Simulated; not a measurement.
Results of a calculation; reference values are marked as such.
The mean radii <r> (bohr) of the occupied orbitals of an atom or ion are listed with their occupations. Code: a radial shooting solver on a logarithmic mesh with Libxc functionals. Model: scalar-relativistic Kohn-Sham, PBEsol, spin-unpolarised, spherical densities, finite nucleus; Fermi nuclear charge, rms radius of each element as measured or else 0.836 A^(1/3) + 0.57 fm.

| orbital | occ. | <r> |
|---|---|---|
| 1s | 2 | 0.01181 |
| 2s | 2 | 0.04952 |
| 2p | 6 | 0.04751 |
| 3s | 2 | 0.1281 |
| 3p | 6 | 0.1346 |
| 3d | 10 | 0.1231 |
| 4s | 2 | 0.2749 |
| 4p | 6 | 0.3004 |
| 4d | 10 | 0.3103 |
| 4f | 14 | 0.2995 |
| 5s | 2 | 0.5559 |
| 5p | 6 | 0.6320 |
| 5d | 10 | 0.7295 |
| 6s | 2 | 1.229 |
| 6p | 6 | 1.572 |
| 5f | 13 | 1.076 |

Name the element and its charge.

Answer. Z = 101, mendelevium, charge +2: Md2+ in [Rn] 5f13. The 1s radius gives Z: for a bare nucleus <r> = (2 gamma + 1)/(2Z) with gamma = sqrt(1 - (Z/c)^2), 0.01164 bohr for Z = 101, and screening makes it slightly larger (0.01181 here). The occupations add up to 99, and the charge is Z minus that.

The run behind this needed 0.3 s on one thread (processor not recorded).
